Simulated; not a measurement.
## Molecular dynamics of CH$_{8}$AlB$_{2}$N

Input:

```yaml
crystal:
  periodic: [false, false, false]
  atoms:
    - { symbol: B, position_ang: [-1.341362, 0.79892, 0.996023] }
    - { symbol: C, position_ang: [-0.573735, 0.248503, -0.183818] }
    - { symbol: Al, position_ang: [0.849016, 1.586892, -0.225455] }
    - { symbol: B, position_ang: [0.365161, -0.968372, 0.117955] }
    - { symbol: "N", position_ang: [0.429042, -2.059074, -0.754709] }
    - { symbol: H, position_ang: [-0.88454, 0.777367, 2.083861] }
    - { symbol: H, position_ang: [-2.393568, 1.314231, 0.847243] }
    - { symbol: H, position_ang: [-1.09807, 0.215837, -1.155647] }
    - { symbol: H, position_ang: [1.582305, 2.033873, 1.013868] }
    - { symbol: H, position_ang: [1.189382, 2.098969, -1.606142] }
    - { symbol: H, position_ang: [1.053351, -1.011761, 1.075953] }
    - { symbol: H, position_ang: [0.992523, -2.921327, -0.57117] }
    - { symbol: H, position_ang: [-0.149306, -2.149057, -1.623162] }
basis:
  gaussian: { orbitals: STO-3G }
hamiltonian:
  xc: pbe
md:
  timestep: 0.5
  n_steps: 163
  ensemble: nve
  temperature: 700.0
  initial_velocities: maxwell_boltzmann
  seed: 8503
  masses: [{ species: H, mass: 10.0 }]
scf:
  lower_state_search: "off"
```

Command:

```bash
$ dft run input.yaml --threads 1 --pin off --max-ram 2048MiB --backend cpu --events-out ev --progress --plain --runs-dir out
```

It starts from a relaxed structure.

Output, in part (one step line in 6, the closing report, with atoms numbered from 0):

```
md step     0: t =     0.00 fs  T =   700.0 K  F+E_penalty+E_count = -10469.14725441 eV  E_kin = 0.995302 eV  conserved = -10468.15195242 eV  (14 SCF iters)
md step     6: t =     3.00 fs  T =   507.9 K  F+E_penalty+E_count = -10468.87309083 eV  E_kin = 0.722187 eV  conserved = -10468.15090371 eV  (20 SCF iters)
md step    12: t =     6.00 fs  T =   295.9 K  F+E_penalty+E_count = -10468.57064350 eV  E_kin = 0.420793 eV  conserved = -10468.14985076 eV  (13 SCF iters)
md step    18: t =     9.00 fs  T =   397.8 K  F+E_penalty+E_count = -10468.71665244 eV  E_kin = 0.565657 eV  conserved = -10468.15099582 eV  (13 SCF iters)
md step    24: t =    12.00 fs  T =   467.3 K  F+E_penalty+E_count = -10468.81584224 eV  E_kin = 0.664419 eV  conserved = -10468.15142295 eV  (19 SCF iters)
md step    30: t =    15.00 fs  T =   325.0 K  F+E_penalty+E_count = -10468.61275449 eV  E_kin = 0.462074 eV  conserved = -10468.15068015 eV  (13 SCF iters)
md step    36: t =    18.00 fs  T =   215.1 K  F+E_penalty+E_count = -10468.45608125 eV  E_kin = 0.305862 eV  conserved = -10468.15021929 eV  (13 SCF iters)
md step    42: t =    21.00 fs  T =   298.0 K  F+E_penalty+E_count = -10468.57441566 eV  E_kin = 0.423705 eV  conserved = -10468.15071073 eV  (13 SCF iters)
md step    48: t =    24.00 fs  T =   414.9 K  F+E_penalty+E_count = -10468.74119600 eV  E_kin = 0.589987 eV  conserved = -10468.15120878 eV  (19 SCF iters)
md step    54: t =    27.00 fs  T =   382.1 K  F+E_penalty+E_count = -10468.69439607 eV  E_kin = 0.543271 eV  conserved = -10468.15112556 eV  (19 SCF iters)
md step    60: t =    30.00 fs  T =   254.3 K  F+E_penalty+E_count = -10468.51187270 eV  E_kin = 0.361557 eV  conserved = -10468.15031587 eV  (13 SCF iters)
md step    66: t =    33.00 fs  T =   276.0 K  F+E_penalty+E_count = -10468.54307922 eV  E_kin = 0.392453 eV  conserved = -10468.15062582 eV  (13 SCF iters)
md step    72: t =    36.00 fs  T =   362.8 K  F+E_penalty+E_count = -10468.66694008 eV  E_kin = 0.515828 eV  conserved = -10468.15111210 eV  (14 SCF iters)
md step    78: t =    39.00 fs  T =   339.1 K  F+E_penalty+E_count = -10468.63310825 eV  E_kin = 0.482124 eV  conserved = -10468.15098389 eV  (20 SCF iters)
md step    84: t =    42.00 fs  T =   242.0 K  F+E_penalty+E_count = -10468.49466290 eV  E_kin = 0.344097 eV  conserved = -10468.15056568 eV  (13 SCF iters)
md step    90: t =    45.00 fs  T =   238.2 K  F+E_penalty+E_count = -10468.48893498 eV  E_kin = 0.338648 eV  conserved = -10468.15028746 eV  (12 SCF iters)
md step    96: t =    48.00 fs  T =   399.1 K  F+E_penalty+E_count = -10468.71866803 eV  E_kin = 0.567534 eV  conserved = -10468.15113381 eV  (14 SCF iters)
md step   102: t =    51.00 fs  T =   468.2 K  F+E_penalty+E_count = -10468.81694368 eV  E_kin = 0.665730 eV  conserved = -10468.15121387 eV  (20 SCF iters)
md step   108: t =    54.00 fs  T =   411.0 K  F+E_penalty+E_count = -10468.73492059 eV  E_kin = 0.584344 eV  conserved = -10468.15057657 eV  (13 SCF iters)
md step   114: t =    57.00 fs  T =   413.2 K  F+E_penalty+E_count = -10468.73830660 eV  E_kin = 0.587482 eV  conserved = -10468.15082425 eV  (12 SCF iters)
md step   120: t =    60.00 fs  T =   420.3 K  F+E_penalty+E_count = -10468.74844923 eV  E_kin = 0.597596 eV  conserved = -10468.15085273 eV  (13 SCF iters)
md step   126: t =    63.00 fs  T =   396.6 K  F+E_penalty+E_count = -10468.71480616 eV  E_kin = 0.563969 eV  conserved = -10468.15083759 eV  (13 SCF iters)
md step   132: t =    66.00 fs  T =   345.4 K  F+E_penalty+E_count = -10468.64191561 eV  E_kin = 0.491163 eV  conserved = -10468.15075263 eV  (13 SCF iters)
md step   138: t =    69.00 fs  T =   315.9 K  F+E_penalty+E_count = -10468.59967408 eV  E_kin = 0.449189 eV  conserved = -10468.15048509 eV  (13 SCF iters)
md step   144: t =    72.00 fs  T =   372.9 K  F+E_penalty+E_count = -10468.68116580 eV  E_kin = 0.530220 eV  conserved = -10468.15094621 eV  (12 SCF iters)
md step   150: t =    75.00 fs  T =   388.4 K  F+E_penalty+E_count = -10468.70316963 eV  E_kin = 0.552242 eV  conserved = -10468.15092740 eV  (12 SCF iters)
md step   156: t =    78.00 fs  T =   363.5 K  F+E_penalty+E_count = -10468.66755987 eV  E_kin = 0.516916 eV  conserved = -10468.15064380 eV  (12 SCF iters)
md step   162: t =    81.00 fs  T =   381.8 K  F+E_penalty+E_count = -10468.69386253 eV  E_kin = 0.542931 eV  conserved = -10468.15093132 eV  (12 SCF iters)
md step   163: t =    81.50 fs  T =   384.2 K  F+E_penalty+E_count = -10468.69722437 eV  E_kin = 0.546239 eV  conserved = -10468.15098521 eV  (12 SCF iters)
Total energy: -10468.69725071 eV, -384.7175280258 hartree
Atom 0 at    -1.299028     0.712473     0.990418 Å, force    -0.021802    -0.290696    -2.922485 eV/Å
Atom 1 at    -0.485519     0.260499    -0.235094 Å, force    -1.272972     0.976850    -2.003679 eV/Å
Atom 2 at     0.859603     1.708813    -0.199347 Å, force    -0.522563    -0.181350    -0.971037 eV/Å
Atom 3 at     0.413731    -0.959874     0.028758 Å, force     0.170318    -1.470748    -0.576023 eV/Å
Atom 4 at     0.247797    -2.221144    -0.617919 Å, force     0.341387     0.521775    -0.241922 eV/Å
Atom 5 at    -0.915456     0.489856     2.011325 Å, force     0.736336    -0.186640     2.218906 eV/Å
Atom 6 at    -2.320049     1.247963     0.820286 Å, force    -0.370393     0.299357     0.128325 eV/Å
Atom 7 at    -1.028399     0.277266    -1.273529 Å, force     0.766791     0.045853     1.931246 eV/Å
Atom 8 at     1.467875     2.197429     1.038033 Å, force     0.405634     0.205544     1.022901 eV/Å
Atom 9 at     1.285402     2.400442    -1.493755 Å, force    -0.229375    -0.386489     0.107624 eV/Å
Atom 10 at     1.289701    -0.872285     0.786008 Å, force     0.295974    -0.242653     0.800103 eV/Å
Atom 11 at     0.795582    -3.104826    -0.373407 Å, force    -0.290181     0.898649    -0.345489 eV/Å
Atom 12 at    -0.261497    -2.309811    -1.548135 Å, force    -0.009154    -0.189452     0.851529 eV/Å
Dipole moment:     0.237616    -0.259269    -0.464301 e Å
```

The run went to its last step. The conserved energy stayed within 0.16 meV per atom of its start (net change 0.074 meV per atom), so the integration is sound. The temperature averaged 0.53 of the 700 K drawn at the start: a run that starts near a minimum puts about half its kinetic energy into the potential. A run of 0.082 ps of so small a system gives no equilibrium averages. Limits of this set-up: minimal basis.

The same pairs are bonded in the first frame and the last. Pairs count as bonded within 1.25 times the sum of covalent radii (0.12 Å more for H–H).

Last frame:

```xyz
13
Properties=species:S:1:pos:R:3
B -1.299 0.713 0.990
C -0.485 0.261 -0.235
Al 0.860 1.709 -0.199
B 0.414 -0.960 0.029
N 0.248 -2.221 -0.618
H -0.915 0.490 2.011
H -2.320 1.248 0.820
H -1.028 0.277 -1.274
H 1.468 2.197 1.038
H 1.285 2.400 -1.494
H 1.290 -0.872 0.786
H 0.796 -3.105 -0.373
H -0.262 -2.310 -1.548
```

The run took 15 min on 1 thread of Intel(R) Xeon(R) Processor @ 2.50GHz (Skylake/Cascade Lake) (shared host), peak memory 0.096 GiB.
